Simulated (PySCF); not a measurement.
Intended: C₄H₇ (SMILES C=C([CH2-])C), charge -1, singlet, at a GFN2-xTB geometry (in this run its highest filled SCF level lies above zero, so its values depend strongly on the basis, on diffuse functions most of all), CCSD/3-21G (PySCF).

The PySCF input:
```python
from pyscf import gto, scf, cc

mol = gto.M(
    atom='''
C    -0.19024082    0.13060277    1.42330928
C    -0.00498966    0.11664803    0.05908609
H    -0.28744948    1.05632604    1.97577308
H    -0.20755370   -0.77968074    2.01169741
C     0.08676696    1.20492954   -0.78061181
H     0.17732246    1.09117949   -1.85501323
H    -0.03223483    2.21755638   -0.41733078
C     0.10356375   -1.24871026   -0.60034753
H     0.36600386   -2.02101005    0.12619141
H     0.86145311   -1.24857125   -1.38819972
''',
    basis='3-21g',
    charge=-1,
    spin=0,
    verbose=4,
)

mf = scf.RHF(mol)
mf.kernel()

mycc = cc.CCSD(mf)
mycc.kernel()
print('E(CCSD) = %.10f' % mycc.e_tot)
```

It wrote (shortened):

```
Traceback (most recent call last):
  File "input.py", line 3, in <module>
  File "site-packages/pyscf/gto/mole.py", line 119, in M
  File "site-packages/pyscf/gto/mole.py", line 2604, in build
  File "site-packages/pyscf/gto/mole.py", line 2392, in nelec
RuntimeError: Electron number 31 and spin 0 are not consistent
Note mol.spin = 2S = Nalpha - Nbeta, not 2S+1
```

### Question
What went wrong, and how is it mended?

### Answer
The line of atom 10 (H) was lost. The program stops before any SCF cycle: `RuntimeError: Electron number 31 and spin 0 are not consistent`. Mend: put the missing hydrogen line back.
```diff
     atom='''
-C    -0.19024082    0.13060277    1.42330928
-C    -0.00498966    0.11664803    0.05908609
-H    -0.28744948    1.05632604    1.97577308
-H    -0.20755370   -0.77968074    2.01169741
-C     0.08676696    1.20492954   -0.78061181
-H     0.17732246    1.09117949   -1.85501323
-H    -0.03223483    2.21755638   -0.41733078
-C     0.10356375   -1.24871026   -0.60034753
-H     0.36600386   -2.02101005    0.12619141
-H     0.86145311   -1.24857125   -1.38819972
+C    -0.190241    0.130603    1.423309
+C    -0.004990    0.116648    0.059086
+H    -0.287449    1.056326    1.975773
+H    -0.207554   -0.779681    2.011697
+C     0.086767    1.204930   -0.780612
+H     0.177322    1.091179   -1.855013
+H    -0.032235    2.217556   -0.417331
+C     0.103564   -1.248710   -0.600348
+H     0.366004   -2.021010    0.126191
+H    -0.848143   -1.536620   -1.061734
+H     0.861453   -1.248571   -1.388200
 ''',
```
The mended run converges to -154.97291 Eh.
